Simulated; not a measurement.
CH5NSi, SMILES `C[Si]N` (charge 0, multiplicity 3).

Cartesian coordinates (Å):
```xyz
8

C      1.3749    -0.0389     0.1817
Si    -0.1951    -0.5143    -0.7970
N     -1.6960     0.0844    -0.1702
H      1.4896     1.0463     0.2032
H      2.2471    -0.4782    -0.3021
H      1.3068    -0.4171     1.2032
H     -2.3448    -0.5284     0.3013
H     -2.1824     0.8461    -0.6202
```
Charge 0, spin multiplicity 3.

Problem. Give the natural occupations of the active orbitals, the CASSCF energy and the corrected energy for frozen-core fic-MRCISD+Q@CASSCF(6e,6o)/cc-pVTZ // B3LYP-D3(BJ)/def2-TZVP.

Solution. 
The natural occupations is 1.98, 1.98, 1.00, 1.00, 0.02, 0.02. The CASSCF energy is -384.2046 Ha and the corrected energy is -384.6807 Ha. The weight of the reference is 0.884.
